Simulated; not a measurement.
Correlation energies of CH₃FSSn (`C[S][Sn][F]`) by basis set

```xyz
7

C    -0.1551   -0.4171    0.8203
S     1.3257   -0.6315   -0.2092
Sn    0.9554    0.7695   -2.1368
F    -0.7976    1.4282   -1.5722
H    -0.8556    0.2752    0.3557
H    -0.6274   -1.3901    0.9502
H     0.1545   -0.0342    1.7921
```

Charge 0, multiplicity 1. Correlated methods include outer-core shells of Sn, which these sets cover unevenly. Sn: def2 effective core potential. Geometry: relaxed with PBE0-D4/def2-TZVP. It is one conformer, not always the lowest. Frozen core, restricted reference, the Gaussian-basis code of the program.

```
     basis     HF (Eh)  MP2 corr.
  def2-SVP  -749.76013   -0.55151
def2-TZVPP  -750.08319   -0.91065
def2-QZVPP  -750.10352   -1.17645
```

(1) Estimate the CCSD correlation energy and the (T) correction in each basis where they were run (hartree).

Answers

(1) 
| basis | CCSD corr. | (T) |
| --- | --- | --- |
| def2-SVP | -0.58890 | -0.01691 |
| def2-TZVPP | -0.92665 | -0.03500 |

Wall times of runs on this molecule (7 atoms): PBE0-D4/def2-SVP single point, 1.6 s; PBE0-D4/def2-QZVPP single point, 9.5 s; MP2/def2-QZVPP single point, 21 s; PBE0-D4/def2-TZVP vibrational analysis, 2.3 min. They ran on 2 threads (processor not recorded). The program was a development build.
